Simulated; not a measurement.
Values are calculated unless marked as measured or tabulated.
Fractional charge and spin in the 7p shell of oganesson: the spin-up occupation runs from 2 to 3 and the spin-down occupation from 2 to 3; the fullest corner is Og, [Rn] 5f14 6d10 7s2 7p(up 3, down 3). Code: a radial shooting solver on a logarithmic mesh with Libxc functionals. Model: scalar-relativistic Kohn-Sham, PBE, spin-polarised, spherical densities, point nucleus. Energy (eV) minus the two flat planes that join the four corners (they meet along the diagonal where the two added fractions sum to one electron); zero is where a piecewise linear energy would lie.

down \ up       2     2.5       3
2           0.000  -1.001   0.000
2.5        -1.001   0.152  -0.908
3           0.000  -0.908   0.000

Corners above the fullest one (they belong to Og+ and the next ion): (up 3, down 2) 10.654 eV, (up 2, down 3) 10.654 eV, (up 2, down 2) 29.564 eV. With half an added electron in each spin the energy lies 0.152 eV from the planes, and with half an added electron in spin up alone -1.001 eV. The planes are only a guide here: the flat-plane condition holds for ground states with one frontier orbital, while this shell is degenerate and averaged over m.

Time and hardware: 6 timed runs behind this took 0.5 to 0.52 s of wall time each (median 0.51 s), on one thread (processor not recorded).
